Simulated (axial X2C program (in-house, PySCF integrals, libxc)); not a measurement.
## Working with the constants of RfS

A bond curve at the PBE0 level, with spin–orbit coupling, was computed with an in-house all-electron X2C program for linear molecules (integrals from PySCF) (basis Rf dyall-cv3z [15s16p12d9f4g], S dyall-av3z [9s8p3d2f] (cores contracted in-house)) for the state Ω = 0 (closed shell). Its fit gives Re = 2.2178 Å, ωe = 508.6 cm⁻¹, ωexe = 1.02 cm⁻¹ and αe = 3.340e-04 cm⁻¹; the masses are 267.0000 and 31.9721 u. Two-component means X2C with spin–orbit coupling and atomic mean-field Coulomb and Gaunt terms.

Question: Find the reduced mass, Be and the force constant.

Answer: From the PBE0 values: μ = 28.5530 u. Be = 16.8576/(μ Re²) = 0.12 cm⁻¹. k = 5.8918×10⁻⁷ μ ωe² = 4.35 mdyn/Å.

Question: Where do the fundamental and the first overtone lie?

Answer: ν(1←0) = ωe − 2ωexe = 506.6 cm⁻¹; ν(2←0) = 2ωe − 6ωexe = 1011.1 cm⁻¹.

Question: Give B0, the J = 1←0 line in GHz and the most populated J at 300 K (kT = 208.5 cm⁻¹).

Answer: B0 = Be − αe/2 = 0.1199 cm⁻¹; 2B0 = 7.187 GHz; J(max) ≈ √(kT/2B0) − 1/2 = 29.0, so J = 29.

Question: Estimate the centrifugal constant by the Kratzer relation.

Answer: D = 4Be³/ωe² = 2.67e-08 cm⁻¹.

Question: Estimate De from a Morse curve and compare with the computed well depth of 6.049 eV to Rf + S.

Answer: De(Morse) = ωe²/(4ωexe) = 7.861 eV against 6.049 eV computed, a ratio of 1.30. The extrapolation overshoots: the well softens faster than a Morse curve, or the lowest atomic limit lies below the one to which the curve heads.

The state is a single determinant with fixed occupations, the lowest that a limited PBE0 search found. Dissociation energies refer to the lowest single-determinant-based atoms at the same level and basis. The 2c atoms are single determinants rather than J levels; their spin–orbit lowering is only partly caught, and De is too large by that part. This holds for PBE0. Without a current term, density functionals place determinants with orbital angular momentum somewhat too high.

Cost: the run behind this (2 atoms in its input) took 23 s of wall time on 2 threads of Intel Xeon Platinum 8375C (Ice Lake). The host was shared with other jobs, which can slow a run.
